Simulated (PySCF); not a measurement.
# ¹⁹F chemical shifts

Level of theory: geometry: GFN2-xTB, σ from GIAO-PBE0/pcSseg-1, in PySCF (rapidly exchanging positions averaged, non-relativistic Hamiltonian, a single conformation, in vacuum).

Shieldings were converted by a linear fit to measured shifts: ¹⁹F (scatter 6.0 ppm rms, 7.0 ppm with the 5 outliers that the fit left out vs CFCl3, solution or neat liquid, with a term for F on sp3 carbon). A few per cent of atoms miss by over 2 rms, more outside the fitted compound classes.

Problem. Give the ¹⁹F shifts of `CCN[C@@H](C)C(F)F`, `C=C/C=C\C(=C)C(F)F`, `CC(C)NCC(F)F`.

Solution. 
```tsv
compound	environment	δ (ppm)
[CH3:1][CH2:2][NH:3][C@@H:4]([CH3:5])[CH:6]([F:7])[F:8]	F8: fluorine of a CF2 group	-129.9
[CH3:1][CH2:2][NH:3][C@@H:4]([CH3:5])[CH:6]([F:7])[F:8]	F7: fluorine of a CF2 group	-130.8
C=C/C=C\C(=C)C(F)F	fluorine of a CF2 group (×2)	-110.3
CC(C)NCC(F)F	fluorine of a CF2 group (×2)	-123.0
```

Problem. Match the shifts -53.2, -118.1, -191.1 ppm to `Fc1cccc2cscc12`, `O=CC([SiH3])([SiH3])[SiH2]C(F)(F)F`, `CC[C@@H]1CCS(=O)(=O)[C@@H]1F`.

Solution. -53.2: O=CC([SiH3])([SiH3])[SiH2]C(F)(F)F (fluorine of a CF3 group); -118.1: Fc1cccc2cscc12 (aryl fluorine); -191.1: CC[C@@H]1CCS(=O)(=O)[C@@H]1F (fluorine on an sp3 carbon).

Timing: 6 timed runs behind this (PBE0/pcSseg-1 NMR shielding; inputs of 15 to 21 atoms) took 24 s to 2.1 min of wall time each (median 61 s), on one thread of various AMD EPYC, Arm Neoverse and Intel Xeon processors (where recorded). Some hosts were shared with other jobs.
